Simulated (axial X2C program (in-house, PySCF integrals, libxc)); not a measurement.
# Worked dissociation energy of RaAl⁻: PBE0, with spin–orbit coupling

Computed with an in-house all-electron X2C program for linear molecules (integrals from PySCF). Two-component (2c) means X2C with spin–orbit coupling and atomic mean-field two-electron Coulomb and Gaunt terms. Basis: Ra dyall-av3z [16s18p12d8f], Al dyall-av3z [9s9p3d2f] (cores contracted in-house); Gaussian nuclei, density fitting, unrestricted open shells. Masses: Ra 226.025 u, Al 26.982 u.

Molecular state: Ω = 1 (⟨Sz⟩ = 0.99, ⟨Lz⟩ = 0.01 at PBE0).

| Property | Result |
| --- | --- |
| E(Ra) (2M_J = 0) | -24999.334756 hartree |
| E(Al-) (2M_J = 2) | -242.688455 hartree |
| E(RaAl⁻) at Re | -25242.065058 hartree |
| ωe | 157.4 cm⁻¹ |
| ωexe | 0.719 cm⁻¹ |

**Question.** Work out De and D0.

**Answer.** De = -24999.334756 + (-242.688455) − (-25242.065058) = 0.04185 hartree = 1.139 eV. The zero-point energy is ωe/2 − ωexe/4 = 79 cm⁻¹ = 0.010 eV, so D0 = 1.129 eV.

Occupations by symmetry block were frozen at the best pattern of an incomplete PBE0 search. De is counted from the lowest determinant-based energies of the atoms at the same level, without counterpoise correction. Density functionals use the spin component along the axis (collinear). The 2c atoms are single determinants rather than J levels; their spin–orbit lowering is only partly caught, and De is too large by that part. This holds for PBE0. PBE0 can misorder states that lie within some tenths of an eV, so this need not be the ground state of the molecule. The nearest other 2c determinant of the search, Ω = 2, lies 0.39 eV up at the distance of the search. Without a current term, density functionals place determinants with orbital angular momentum somewhat too high. With several unpaired electrons one determinant need not be a pure state. Open-shell Ω = 0 determinants with evenly filled partner blocks cannot be reached by this program, so the Ω shown need not be the lowest component. This is the Ω = 1 component of a π² triplet; the 0⁺ component is not one determinant and can lie lowest. The highest occupied level of some functionals is positive through self-interaction error; at Hartree–Fock it is bound. The determinant is spin-polarised beyond a pure state at some levels (its spin-free form has ⟨S²⟩ too high), which makes Re and μ there less reliable.

Each atomic determinant is the lowest at this level and need not be a pure J level. Totals compare only within one Hamiltonian and basis.

Cost: the calculation behind this (2 atoms in its input) took 26 s (wall time) on one thread of Arm Neoverse N1. The host was shared, so the time is rough.
